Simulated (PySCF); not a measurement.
Y (SMILES [Y]), doublet (core potentials on Y).

Input for PySCF:
```python
from pyscf import gto, scf, dft

mol = gto.Mole()
mol.atom = '''
    Y     0.000000    0.000000    0.000000
'''
mol.basis = 'def2-sv(p)'
mol.ecp = {'Y': 'def2-sv(p)'}
mol.charge = 0
mol.spin = 1
mol.verbose = 4
mol.build()

mf = dft.UKS(mol)
mf.xc = 'm062x'
mf.kernel()
```

Question: What <S^2> does M062X/def2-SV(P) in PySCF give?

Answer: 0.815

Question: Estimate the total energy that M062X/def2-SV(P) returns for this input.

Answer: -38.1389 Eh

Question: What number of basis functions does M062X/def2-SV(P) give?

Answer: 24

Question: What is the computed HOMO energy (M062X/def2-SV(P))?

Answer: -4.81 eV

These values belong to the state on which the SCF converged, which isn't shown to be the lowest.
